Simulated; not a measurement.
Program: an electronic-structure code.

The input (input.yaml):

```yaml
crystal:
  periodic: [false, false, false]
  atoms:
    - { symbol: Zr, position_ang: [0.427901, -0.268116, -0.112488] }
    - { symbol: F, position_ang: [0.765835, -0.503799, 1.786707] }
    - { symbol: "N", position_ang: [2.144633, 0.14186, -1.150101] }
    - { symbol: H, position_ang: [3.06417, -0.270695, -0.947157] }
    - { symbol: H, position_ang: [2.281601, 0.877446, -1.852212] }
    - { symbol: "N", position_ang: [-0.87198, 1.285525, -0.463211] }
    - { symbol: H, position_ang: [-1.674467, 1.298345, -1.102524] }
    - { symbol: H, position_ang: [-0.862491, 2.178747, 0.045744] }
    - { symbol: "N", position_ang: [-0.400687, -1.935589, -0.964473] }
    - { symbol: H, position_ang: [-1.097595, -2.534572, -0.502461] }
    - { symbol: H, position_ang: [-0.118494, -2.398429, -1.835693] }
    - { symbol: Si, position_ang: [-3.464033, 0.42911, 1.60355] }
    - { symbol: H, position_ang: [-3.608819, -0.349392, 0.326233] }
    - { symbol: H, position_ang: [-4.642874, 0.114324, 2.486582] }
    - { symbol: H, position_ang: [-3.464211, 1.903919, 1.31531] }
    - { symbol: H, position_ang: [-2.203488, 0.031316, 2.314996] }
basis:
  gaussian: { orbitals: def2-SVP }
hamiltonian:
  xc: pbe
neb:
  order_check: false
  images: 5
  f_tol: 0.05
  max_iterations: 8
  max_displacement: 0.5
  optimiser: fire
  final_atoms:
    - { symbol: Zr, position_ang: [-0.4731619, -0.00879529, -0.5226194] }
    - { symbol: F, position_ang: [-0.14924477, -1.37901143, 1.59935941] }
    - { symbol: "N", position_ang: [1.29962846, 0.64099037, 0.26198798] }
    - { symbol: H, position_ang: [1.75035377, 1.5359037, 0.02799411] }
    - { symbol: H, position_ang: [1.90197808, 0.14127109, 0.92647612] }
    - { symbol: "N", position_ang: [-1.02625208, 1.23970253, -2.03409875] }
    - { symbol: H, position_ang: [-1.71794039, 1.04107462, -2.76894356] }
    - { symbol: H, position_ang: [-0.74789314, 2.22416786, -2.14132819] }
    - { symbol: "N", position_ang: [-0.83047237, -1.94121191, -1.08643583] }
    - { symbol: H, position_ang: [-1.35645566, -2.2188038, -1.92617112] }
    - { symbol: H, position_ang: [-0.51350608, -2.79457694, -0.61113715] }
    - { symbol: Si, position_ang: [-2.44016153, 0.60569207, 1.37577085] }
    - { symbol: H, position_ang: [-3.88918758, 0.21996826, 1.15406054] }
    - { symbol: H, position_ang: [-2.11566667, -0.29806064, 2.60722944] }
    - { symbol: H, position_ang: [-2.48804435, 1.95821621, 2.0585694] }
  initial_path: idpp
```

Run as:

```bash
$ dft run input.yaml --threads 4 --pin off --max-ram 5120MiB --backend cpu --events-out ev --progress --plain --runs-dir out
```

**Question.** Does this input run?

**Answer.** The input was rejected before any iteration.

```
Error: invalid value for `neb.final_atoms`: lists 15 atoms but crystal.atoms has 16 — the final endpoint must contain the same atoms in the same order
```

The PBE/def2-SVP path search behind this (16 atoms in its input) lasted 0.02 s of wall time on 4 threads of Arm Neoverse V2. The host was shared, and the program was a development build.
